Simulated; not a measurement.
Someone meant to run CCSD/6-31G* on hydrogen sulfide (H$_{2}$S), singlet, at a GFN2-xTB geometry.

The program was given this input:
Input:
```yaml
crystal:
  periodic: [false, false, false]
  atoms:
    - {symbol: S, position_ang: [-0.00035523, -0.00209154, 0.10204772]}
    - {symbol: H, position_ang: [-0.03705710, 0.97315096, -0.79691824]}
    - {symbol: H, position_ang: [0.04274080, -0.93968637, -0.83584535]}
basis:
  gaussian:
    orbitals: 6-31G*
magnetization: {spin_polarized: false}
correlation: {method: ccsd, frozen_orbitals: {"S": 0}}
```

What the program printed (banner, timings and long lists left out):

```
Functional definition: HF
Error: "frozen_orbitals" has no count for H
```

Q: Diagnose this run.

A: frozen_orbitals names only one element. The program stops before any SCF cycle: `Error: "frozen_orbitals" has no count for H`. Mend: name every element, or drop it.
```diff
 magnetization: {spin_polarized: false}
-correlation: {method: ccsd, frozen_orbitals: {"S": 0}}
+correlation: {method: ccsd}
```
Dropping it gives the default frozen core (here the 5 core orbitals of S), not the all-electron treatment that "S": 0 asks for. The mended, frozen-core run converges to -398.81019 Eh.
